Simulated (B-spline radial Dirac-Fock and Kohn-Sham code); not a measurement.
**Pu: eigenvalues, ΔSCF and the reference**

System: atomic plutonium, configuration 1s2 2s2 2p6 3s2 3p6 3d10 4s2 4p6 4d10 4f14 5s2 5p6 5d10 5f4 6s2 6p6 6d2 7s2 (not the ground configuration).

The density-functional columns are spherical, spin-unpolarised Dirac-Kohn-Sham results without Breit or QED terms: −ε is minus the orbital energy of the initial state and ΔSCF the difference of two total energies. The reference in the last column comes from Dirac-Fock (average of configuration) total-energy differences with a finite nucleus, the Breit interaction including its frequency dependence, and self-energy and vacuum-polarisation corrections. All numbers are from a radial B-spline solver, in eV; a selection of levels is shown. For the 1s level of heavy atoms much of the gap between ΔSCF and the reference is the Breit and QED part, -794.0 eV here; for other levels the error of the functional can be larger.

```csv
level,LDA −ε,LDA ΔSCF,Dirac-Fock
K,121788.8,122585.6,121794.0
L1,22942.0,23094.8,23126.8
L2,22172.4,22374.0,22279.8
L3,17916.1,18069.8,18069.6
M1,5837.4,5882.8,5955.0
M2,5479.8,5529.4,5571.8
M3,4493.7,4535.7,4587.9
M4,3919.0,3970.1,3988.0
M5,3721.1,3769.7,3793.4
N1,1510.6,1530.2,1580.7
N2,1347.2,1367.0,1406.3
N3,1087.0,1104.7,1144.7
N4,824.6,842.5,867.1
N5,777.1,794.4,819.4
N6,431.5,449.6,452.2
N7,418.9,436.7,440.0
O1,344.6,354.1,371.0
O2,279.6,288.8,300.0
O3,215.8,224.2,237.2
O4,120.0,127.6,129.9
O5,110.4,117.9,120.4
"O6,7",8.56,14.23,11.80
P1,54.82,60.10,62.98
P2,35.36,40.29,39.75
P3,24.42,28.93,28.61
"P4,5",3.20,6.54,5.33
Q1,4.93,7.63,5.81
```

Values without a named source are computed, but for edge energies of neutral atoms, which are taken from tables.
